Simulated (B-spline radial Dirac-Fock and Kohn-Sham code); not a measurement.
**Internal conversion coefficients of Es at 16.1 keV**

Z = 99 (einsteinium), transition energy 16.1 keV. Method: a Dirac-Hartree-Slater potential of the neutral atom with a Latter tail (no hole, which puts coefficients of high multipoles low close above an edge), finite nucleus with surface currents. Computed with a radial atomic solver. The K shell is not open to conversion at this energy. Subshells that would emit electrons below 1 keV are left out.

| subshell | electron energy (keV) | E1 | E2 | E3 | E4 | M2 |
| --- | --- | --- | --- | --- | --- | --- |
| M1 | 9.15 | 0.348 | 445 | 23000 | 552000 | 86100 |
| M2 | 9.53 | 0.609 | 17100 | 3.61e+06 | 2.10e+08 | 3750 |
| M3 | 10.85 | 1.08 | 17200 | 3.07e+06 | 1.63e+08 | 55900 |
| M4 | 11.47 | 0.654 | 288 | 709000 | 8.24e+08 | 1140 |
| M5 | 11.73 | 0.811 | 160 | 1.32e+06 | 9.87e+08 | 38.6 |
| N1 | 14.24 | 0.110 | 142 | 11700 | 533000 | 25600 |
| N2 | 14.43 | 0.166 | 4840 | 1.19e+06 | 9.77e+07 | 1230 |
| N3 | 14.78 | 0.281 | 4870 | 956000 | 6.43e+07 | 16100 |
| N4 | 15.08 | 0.159 | 88.3 | 230000 | 2.91e+08 | 374 |
| N5 | 15.14 | 0.197 | 45.2 | 435000 | 3.46e+08 | 12.4 |
| N6 | 15.53 | 0.0223 | 1.88 | 936 | 1.40e+06 | 0.465 |
| N7 | 15.54 | 0.0267 | 2.10 | 475 | 4.14e+06 | 0.160 |
| total |  | 4.71 | 48100 | 1.24e+07 | 3.19e+09 | 204000 |

Problem. For a pure E2 transition, what fraction of decays emits a photon?

Solution. 1/(1 + α) = 2.08e-05 with the total α = 48100; the total includes the outer subshells that are not listed.
